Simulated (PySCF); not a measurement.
An unknown shows these calculated signals:

¹H NMR (600 MHz, computed): δ 7.00 (m, 1H), 6.46 (m, 1H), 6.05 (m, 1H), 4.07 (q, 2H), 1.29 (t, 3H).

¹³C{¹H} NMR (computed): δ 172.7 (C), 140.7 (CH2), 137.0 (CH), 65.0 (CH2), 16.1 (CH3).

How the numbers were obtained: PBE0-D3(BJ)/def2-TZVP geometry, B97-2/pcSseg-2 with gauge-including orbitals, in PySCF 2.14.0 with density-fitted response routines (relativity neglected, rapidly exchanging positions averaged, isolated molecule, one conformer).

Chemical shifts δ = σref − σ; ¹H (σ = 31.64 ppm), ¹³C (σ = 185.38 ppm) against TMS, all at this level.

Which of these does the molecule contain: a heteroaromatic ring, a vinyl group CH=CH2, a non-aromatic C=C double bond, a CH3CH2 unit, an amide, an OH group?

Results:


- A heteroaromatic ring: no.
- A vinyl group CH=CH2: yes (δC 140.7, 137.0; δH 6.05 (m), 7.00 (m), 6.46 (m)).
- A non-aromatic C=C double bond: yes.
- A CH3CH2 unit: yes (δC 16.1, 65.0; δH 1.29 (t), 4.07 (q)).
- An amide: no.
- An OH group: no.

The data belong to `InChI=1S/C5H8O2/c1-3-5(6)7-4-2/h3H,1,4H2,2H3`; they needn't prove each group on their own.

Carbon signals by region: 1 in the far downfield region (above 160 ppm), 2 in the sp2 and nitrile region (100–160 ppm), 1 at 50–100 ppm, 1 below 50 ppm. Above 160 ppm: 172.7, ester carbonyl carbon.

Shifts are as computed. Against solution values, carbons near 30 ppm lie about +3 ppm off and those near 130 ppm about +7 ppm. Of 1211 compounds with measured shifts, 218 miss one by over three times the rms of a fit or turn the order of signals round; such compounds aren't used in these exercises. Multiplicities follow the n + 1 count of equivalent neighbours, as no J values were calculated; m marks all less simple cases, F and P coupling included.

The B97-2/pcSseg-2 NMR shielding run behind this (15 atoms in its input) took 57 s on one thread of Arm Neoverse V1, with a peak memory of 1.5 GiB. The host was shared, so the time is rough.
